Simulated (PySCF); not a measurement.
Si(OSiH3)(F)3 (F3H3OSi2), SMILES F[Si](F)(F)O[SiH3]. Heavy atoms are numbered as in [F:1][Si:2]([F:3])([F:4])[O:5][SiH3:6]. Hydrogens are named by the atom that carries them.

The structure is a stationary point at B3LYP-D3(BJ)/def2-SVP. One conformer was computed; it need not be the lowest.

These are PBE0/def2-TZVP (PySCF) values and carry that method's errors.

ESP charges are fitted to the potential on shells at 1.4 to 2.0 van der Waals radii. Atomic charges (e), one atom of each kind:

| atom | meta-Löwdin | IAO | Mulliken | Löwdin | ESP fit |
|---|---|---|---|---|---|
| F1 | -0.49 | -0.52 | -0.29 | 0.04 | -0.29 |
| Si2 | 1.82 | 1.96 | 0.94 | -0.24 | 1.07 |
| O5 | -0.83 | -0.89 | -0.32 | 0.04 | -0.40 |
| Si6 (SiH3) | 0.76 | 0.89 | 0.29 | 0.20 | 0.36 |
| H on Si6 | -0.10 | -0.13 | -0.01 | -0.04 | -0.05 |

Computed Mayer and Wiberg (Löwdin basis) orders of the bonds:
| bond | Mayer | Wiberg |
|---|---|---|
| F1–Si2 | 1.16 | 1.72 |
| Si2–F3 | 1.17 | 1.73 |
| Si2–F4 | 1.15 | 1.72 |
| Si2–O5 | 1.26 | 1.66 |
| O5–Si6 | 1.07 | 1.51 |
